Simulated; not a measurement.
Values are calculated unless marked as measured or tabulated.
Kinetic energies: the exact non-interacting value of the Kohn-Sham orbitals and orbital-free approximations, as 100 (|E| - |E exact|)/|E exact|, negative where the magnitude is too small. Species: Th4+ [Rn]; No+ [Rn] 5f14 7s1; Fe3+ [Ar] 3d5; Sn2+ [Kr] 4d10 5s2. Level of theory: non-relativistic Kohn-Sham, LDA (Slater exchange, Perdew-Wang correlation), spin-polarised, spherical densities, point nucleus (a radial shooting solver on a logarithmic mesh with Libxc functionals). Every spin shell is full or empty, so the densities are truly spherical. Functionals are evaluated on that one density, not self-consistently.

| functional | Th4+ | No+ | Fe3+ | Sn2+ |
|---|---|---|---|---|
| exact (hartree) | 24344.5 | 32774.9 | 1257.70 | 6015.77 |
| Thomas-Fermi | -4.43 | -4.26 | -6.55 | -5.29 |
| von Weizsacker | -65.99 | -67.41 | -47.92 | -58.48 |
| TF + vW | +29.58 | +28.33 | +45.53 | +36.23 |
| TF + vW/9 | -0.65 | -0.64 | -0.77 | -0.68 |
| TF + vW/5 | +2.37 | +2.26 | +3.86 | +3.01 |
| APBEK | +0.06 | +0.05 | +0.08 | +0.12 |
| Perdew 92 | -0.65 | -0.63 | -0.75 | -0.67 |
| Thakkar | -0.80 | -0.84 | -0.41 | -0.57 |
| Pearson | -0.79 | -0.76 | -1.32 | -0.92 |
| LKT | +15.22 | +14.52 | +25.09 | +19.16 |
| DePristo-Kress | -0.19 | -0.20 | -0.09 | -0.09 |
| Ernzerhof | -0.46 | -0.45 | -0.32 | -0.40 |

Time and hardware: 4 timed runs behind this took 0.21 to 0.51 s of wall time each, on one thread (processor not recorded).
